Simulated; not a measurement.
Species: Sg I. Configuration: [Rn] 5f14 6d3 7s2 7p1 (not the ground configuration). Calculated with a radial shooting solver on a logarithmic mesh with Libxc functionals: Dirac Kohn-Sham, PBE, spin-unpolarised, spherical densities, finite nucleus; open shells fill j = l - 1/2 first; Fermi nuclear charge, rms radius 5.97 fm (estimated from 0.836 A^(1/3) + 0.57 fm).

Normalised radial functions P(r) = r R(r) (large component), r in bohr:

r	6p1/2	5f7/2
0.0004731	0.0157	0.0000
0.0005596	0.0180	0.0000
0.000662	0.0206	0.0000
0.0007831	0.0235	0.0000
0.000919	0.0266	0.0000
0.001087	0.0304	0.0000
0.001286	0.0348	0.0000
0.001521	0.0399	0.0000
0.0018	0.0457	0.0000
0.002129	0.0526	0.0000
0.002518	0.0605	0.0000
0.002979	0.0698	0.0000
0.003496	0.0800	0.0000
0.004135	0.0923	0.0000
0.004892	0.1064	0.0000
0.005787	0.1223	0.0000
0.006845	0.1399	0.0001
0.008097	0.1589	0.0001
0.009579	0.1784	0.0003
0.01133	0.1971	0.0005
0.0133	0.2125	0.0009
0.01573	0.2233	0.0016
0.01861	0.2249	0.0029
0.02201	0.2129	0.0052
0.02604	0.1826	0.0092
0.0308	0.1300	0.0159
0.03644	0.0541	0.0269
0.0431	-0.0419	0.0446
0.05058	-0.1421	0.0704
0.05983	-0.2382	0.1104
0.07078	-0.2990	0.1674
0.08372	-0.2961	0.2439
0.09904	-0.2098	0.3391
0.1172	-0.0429	0.4463
0.1386	0.1678	0.5502
0.1639	0.3513	0.6261
0.1924	0.4231	0.6434
0.2276	0.3308	0.5734
0.2692	0.0701	0.3930
0.3185	-0.2707	0.1054
0.3767	-0.5409	-0.2556
0.4457	-0.5945	-0.6286
0.5272	-0.3700	-0.9401
0.6236	0.0690	-1.1292
0.7318	0.5405	-1.1728
0.8657	0.9270	-1.0907
1.024	1.0994	-0.9201
1.211	1.0497	-0.7111
1.433	0.8459	-0.5056
1.695	0.5850	-0.3307
2.005	0.3483	-0.1985
2.372	0.1778	-0.1088
2.784	0.0802	-0.0559
3.293	0.0290	-0.0248
3.895	0.0085	-0.0096
4.608	0.0019	-0.0032
5.451	0.0003	-0.0009
6.448	0.0000	-0.0002
7.628	0.0000	0.0000
9.023	0.0000	0.0000
10.59	0.0000	0.0000
12.53	0.0000	0.0000
14.82	0.0000	0.0000
17.53	0.0000	0.0000

6p1/2: eigenvalue -61.745 eV, 4 radial nodes at r = 0.0402, 0.121, 0.279, 0.609 bohr, <r> = 1.18 bohr, 90 % of the charge inside 1.69 bohr. 5f7/2: eigenvalue -29.253 eV, 1 radial node at r = 0.335 bohr, <r> = 0.877 bohr, 90 % of the charge inside 1.36 bohr.

The run behind this took 0.26 s (wall time) on one thread (processor not recorded).
